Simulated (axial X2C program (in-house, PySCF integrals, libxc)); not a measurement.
## RaCr: a run with one poor setting

Calculated with an in-house relativistic program for diatomic molecules. Two-component (2c) means X2C with spin–orbit coupling and atomic mean-field two-electron Coulomb and Gaunt terms. Basis: Ra dyall-v2z [13s15p10d5f], Cr dyall-v2z [7s8p5d2f] (cores contracted in-house); Gaussian nuclei, density fitting, unrestricted open shells. Masses: Ra 226.025 u, Cr 51.941 u.

One setting of this run was spoiled on purpose, so its numbers are not properties of RaCr. Level: HF, two-component; state Ω = 3 (⟨Sz⟩ = 3.00, ⟨Lz⟩ = 0.00 at HF).

| R (Å) | E − E(lowest point) (eV) | SCF iterations |
| --- | --- | --- |
| 3.112 | not converged | 10 |
| 3.255 | not converged | 10 |
| 3.362 | not converged | 10 |
| 3.470 | not converged | 10 |
| 3.577 | not converged | 10 |
| 3.702 | not converged | 10 |
| 3.827 | not converged | 10 |
| 3.988 | not converged | 10 |
| 4.185 | not converged | 10 |
| 4.471 | not converged | 10 |

Output at the reference distance (the second, level-shifted attempt; the first did not converge):

```
two-component X2C + atomic mean field  HF
basis functions 213  fitting functions 1255  grid points 5810
iter        total energy     max residual
   1     -26041.890733548     9.25e-01
   2     -26041.932713799     8.96e-03
   3     -26041.935886710     3.78e-03
   4     -26041.937097171     2.24e-03
   5     -26041.937705582     1.52e-03
NOT converged
one-electron -36052.18602809  Coulomb 10213.37223261  exact exchange -489.28886422  xc functional 0.00000000  nuclear repulsion 312.44681841  atomic mean-field constant -26.28186429
```

Problem. Which setting was spoiled?
A. virtual space cut too low
B. integration grid too coarse
C. density fitting set too sparse
D. too few iterations allowed
E. an excited determinant was followed

Solution. D. Too few iterations allowed: 5 iterations an attempt, two attempts.

Cost: of two timed runs behind this (inputs of 2 atoms; 1 unconverged or failed), the shorter lasted 17 s of wall time and the longer 2.4 min, on one thread of Arm Neoverse N1. The hosts were shared, so the times are rough.
